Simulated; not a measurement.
A set of 12 reactions (isomerisation), with CCSD(T)/CBS values in kJ/mol:

```csv
reaction,ΔE
`Cl[SiH2]C[SiH2]Cl` → `[SiH3]C([SiH3])(Cl)Cl`,354.6
`N=C([SiH3])S` → `CS[Si]N`,-174.8
`C/C=C(\O)Br` → `OC/C=C/Br`,24.8
`BN[SiH2]C` → `CB(N)[SiH3]`,58.1
`ClB1CO[SiH2]1` → `O[SiH]1CB1Cl`,-22.7
`C1=NCC1` → `CN1C=C1`,217.6
`C=CC=C` → `CC1C=C1`,144.2
`C=C=C(C)Cl` → `CC1(Cl)C=C1`,63.5
`OC1BC1` → `BC(=C)O`,-96.0
`CC1CCC(=O)O1` → `COC(=O)C1CC1`,106.8
`N=C(O)[CH2][SnH3]` → `C[N](C)[Sn][OH]`,-159.9
`O=C([SiH3])BO` → `O=C[SiH2]BO`,5.8
```

Calculated with an electronic-structure code (gas phase, PBE0-D4/def2-TZVP geometries, no zero-point term in ΔE). CBS: MP2 limit from def2 TZ/QZ plus the TZ coupled-cluster correction, frozen cores. This one scheme is used for every species. Double bonds are as drawn, so ΔE can hold a change between cis and trans. DFT in def2-TZVPP. Elements past krypton have def2 core potentials. For Br, Sn outer-core shells are correlated without core-valence functions, which leaves a few kJ/mol of doubt a bond. Scalar relativity is left out up to krypton. One conformer a species, not always the lowest.

**Question.** Give the mean, mean absolute and largest difference (level minus CCSD(T)/CBS, kJ/mol) for: PBE-D4, r2SCAN-D4, PBE0-D4, ωB97M-V, B2PLYP, PBE, r2SCAN, PBE0, HF/def2-TZVPP, SCS-MP2/def2-TZVPP, MP2/def2-QZVPP, SCS-MP2/def2-QZVPP, HF/CBS(def2), MP2/CBS(def2). (Best estimate.)

**Answer.** Computed: 
```
             level  mean  mean absolute  largest
            PBE-D4  -3.4            8.3    -21.5
         r2SCAN-D4   1.8            6.0     12.4
           PBE0-D4   0.1            7.4     15.8
           ωB97M-V   1.8            5.5     18.9
            B2PLYP   1.2            3.6      9.6
               PBE  -3.0            8.2    -21.6
            r2SCAN   1.9            6.1     12.7
              PBE0   0.5            8.0     17.2
     HF/def2-TZVPP  13.5           18.3     41.2
SCS-MP2/def2-TZVPP   1.4            4.0     10.1
    MP2/def2-QZVPP  -2.4            7.0    -14.1
SCS-MP2/def2-QZVPP   0.1            4.4      9.5
      HF/CBS(def2)  13.2           18.2     37.0
     MP2/CBS(def2)  -3.4            8.5    -21.3
```

The largest T1 diagnostic in the set is 0.017, for `C[N](C)[Sn][OH]` (customary mark 0.02).

CCSD(T)/CBS is a level of theory with its own doubt, and the functionals carry their triple-zeta basis error, so these figures describe this set and don't rank the functionals.

Wall-clock times of runs on species here (9 to 15 atoms): PBE-D4/def2-TZVPP single point (24 runs), 1.3 to 13 s each on 2 to 8 threads, plus one NVIDIA H100 GPU for one of the runs; B97M-V/def2-TZVPP single point (19 runs), 3 to 30 s each on 2 to 8 threads, plus one NVIDIA H100 GPU for one of the runs; MP2/def2-QZVPP single point (23 runs), 4 to 74 s each on 2 to 8 threads, plus one NVIDIA H100 GPU for 2 of the runs; PBE0-D4/def2-TZVP vibrational analysis (19 runs), 80 s to 6.5 min each on 2 to 8 threads, plus one NVIDIA H100 GPU for 2 of the runs. They ran on various AMD EPYC, Arm Neoverse and Intel Xeon processors (where recorded). Some hosts and some GPUs were shared, and the program was a development build.
